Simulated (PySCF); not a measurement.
B3LYP has the VWN-RPA correlation part, as in Gaussian. 

Cartesian coordinates (Å):
```xyz
19

Zn    -0.2678     0.0733     0.2165
N     -1.2649     0.4553    -1.2507
C     -0.8249     1.3830    -2.2742
C     -2.6663     0.1030    -1.3624
H     -0.9769     0.9662    -3.2968
H     -1.3710     2.3563    -2.2451
H      0.2521     1.6063    -2.1693
H     -3.3469     0.9830    -1.2663
H     -2.8934    -0.3652    -2.3481
H     -2.9548    -0.6233    -0.5813
N      0.8246    -0.3340     1.6072
C      1.5667    -1.5773     1.6806
C      0.8092     0.3976     2.8583
H      2.6284    -1.4031     1.9720
H      1.1470    -2.2929     2.4279
H      1.5764    -2.0906     0.7023
H      0.3334    -0.1726     3.6921
H      1.8406     0.6502     3.1973
H      0.2575     1.3491     2.7530
```
Charge 0, multiplicity 1.

Q: Estimate the total energy, charge on the central atom (meta-Löwdin), dipole moment, HOMO and LUMO that B3LYP-D3(BJ)/def2-TZVP // TPSS-D3(BJ)/def2-SVP run with PySCF returns for this input.

A: 
The total energy is -2048.7107 Ha. The charge on the central atom (meta-Löwdin) is 1.12 e and the dipole moment is 0.050 e·Å. The HOMO comes out as -5.53 eV and the LUMO comes out as -0.53 eV.
